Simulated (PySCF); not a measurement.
## [RaH3]-: fields on a plane

Level of theory: PBE0/[Ra cc-pVTZ-X2C, H x2c-TZVPall], spin-free X2C, density fitting, no spin–orbit coupling, PySCF.

The singlet minimum has Ra–H 2.541 Å (×3); H–Ra–H 120.0° (×3).

The plane holds Ra1 at (0.00, 0.00), H2 at (2.54, 0.00), H3 at (-1.27, 2.20), H4 at (-1.27, -2.20) Å. Columns run from x = -3.15 to 4.95 Å, rows from y = 4.65 (top) to -4.35 Å, in steps of 0.3 Å. Other isomers or separated fragments may lie lower.

Give the electron density (e/Å³) (cut at 5 e/Å³). Lower edges of the bins (e/Å³): '0' 0.000, '1' 0.030, '2' 0.076, '3' 0.151, '4' 0.268, '5' 0.455, '6' 0.750, '7' 1.218, '8' 1.960, '9' 3.136; top 5.00.


```
0000000000000000000000000000
0000000000000000000000000000
0000000000000000000000000000
0000000000000000000000000000
0000011110000000000000000000
0000112211000000000000000000
0001233322100000000000000000
0011345542110000000000000000
0012357643210000000000000000
0012356643210000000000000000
0011244433221100000000000000
0001223333333211011110000000
0000122345555421112211000000
0000112457887642223322100000
0000013579999753334543110000
0000013689999853346753210000
0000013689999853346753210000
0000013579999753334543110000
0000112457887642223322100000
0000122345555421112211000000
0001223333333211011110000000
0011244433221100000000000000
0012356643210000000000000000
0012357643210000000000000000
0011345542110000000000000000
0001233322100000000000000000
0000112211000000000000000000
0000011110000000000000000000
0000000000000000000000000000
0000000000000000000000000000
0000000000000000000000000000
```

Give the electrostatic potential (V) (cut at 20 V). Lower edges of the bins (V): '0' -6.21, '1' -6.06, '2' -5.81, '3' -5.42, '4' -4.80, '5' -3.83, '6' -2.28, '7' 0.18, '8' 4.07, '9' 10.23; top 20.0.


```
5555444444555555555555555566
5544444444445555555555555555
5444433334444555555555555555
4443322233444455555555555555
4432210112344455555555555555
4321000001234455555555555555
4320034421234455555555555555
3310368852234555555555555555
3210489964345555554444445555
3310379965555555544444444555
4321256666666665544333344455
4433345677887766543222334445
4444456789999876542100123445
4445567899999987543320023444
5555667999999997656763012344
5555678999999998669985102344
5555678999999998669985102344
5555667999999997656763012344
4445567899999987543320023444
4444456789999876542100123445
4433345677887766543222334445
4321256666666665544333344455
3310379965555555544444444555
3210489964345555554444445555
3310368852234555555555555555
4320034421234455555555555555
4321000001234455555555555555
4432210112344455555555555555
4443322233444455555555555555
5444433334444555555555555555
5544444444445555555555555555
```

The lowest empty level of this anion is unbound, so it and the gap depend on the basis. The basis has no diffuse functions, which an anion would want. With an element this heavy the missing spin–orbit coupling can shift these numbers.
